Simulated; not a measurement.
Two isomers of C3H10Si2: A = `C[SiH]1C[SiH2]C1`, B = `CC1[SiH2]C[SiH2]1`.

Calculated with an electronic-structure code (gas phase, PBE0-D4/def2-TZVP geometries, no zero-point term in ΔE). CCSD(T)/CBS adds triple-zeta CCSD(T) − MP2 to the extrapolated MP2 energy (def2 sets, frozen cores). DFT in def2-TZVPP. B3LYP here is the variant with VWN-RPA as its local correlation; programs differ in this.

A:

```xyz
15

C    -0.351   -0.781    2.096
Si   -0.660   -0.257    0.331
C     0.456   -1.025   -0.994
Si    0.609    0.713   -1.723
C    -0.100    1.488   -0.151
H    -0.597   -1.836    2.237
H     0.699   -0.638    2.365
H    -0.961   -0.194    2.788
H    -2.097   -0.459   -0.015
H     0.054   -1.818   -1.622
H     1.407   -1.363   -0.569
H     1.984    1.145   -2.104
H    -0.288    0.907   -2.895
H     0.695    1.849    0.508
H    -0.851    2.270   -0.251
```

B:

```xyz
15

C     0.423    1.553    1.329
C     0.379    0.709    0.065
Si    0.907   -1.113    0.041
C    -0.443   -1.522   -1.219
Si   -1.251    0.107   -0.698
H     1.447    1.710    1.678
H    -0.022    2.540    1.176
H    -0.127    1.072    2.142
H     0.933    1.198   -0.749
H     2.314   -1.406   -0.354
H     0.640   -1.764    1.355
H    -1.007   -2.445   -1.096
H    -0.064   -1.472   -2.243
H    -2.285   -0.110    0.353
H    -1.844    0.945   -1.779
```

Question: Which is lower in electronic energy at CCSD(T)/CBS, and by how much? (Estimate.)

Answer: the program gave: A, by 58.6 kJ/mol.

Question: Give E(B) − E(A) in kJ/mol with r2SCAN-D4, B2PLYP, HF/def2-TZVPP, B3LYP, B3LYP-D4, MP2/def2-TZVPP, PBE-D4. (An estimate is asked.)

Answer: The calculation gave: r2SCAN-D4 62.3, B2PLYP 59.2, HF/def2-TZVPP 57.2, B3LYP 59.1, B3LYP-D4 57.5, MP2/def2-TZVPP 59.3, PBE-D4 57.0. None reverses the order clearly.

Largest T1 diagnostic: 0.011.

Wall-clock times of runs on species here (15 atoms): PBE-D4/def2-TZVPP single point (2 runs), 2.3 to 3 s each; PBE0-D4/def2-TZVPP single point (2 runs), 3.2 to 3.7 s each; r2SCAN-D4/def2-TZVPP single point (2 runs), 3.7 to 5.5 s each; PBE0-D4/def2-TZVP relaxation (2 runs), 14 to 37 s each; PBE0-D4/def2-TZVP vibrational analysis, 2.6 min; CCSD(T)/def2-TZVPP single point (2 runs), 3.4 to 9.5 min each. They ran on 4 threads of AMD EPYC 7B13 or Intel Xeon 6975P-C. The hosts were shared, and the program was a development build.
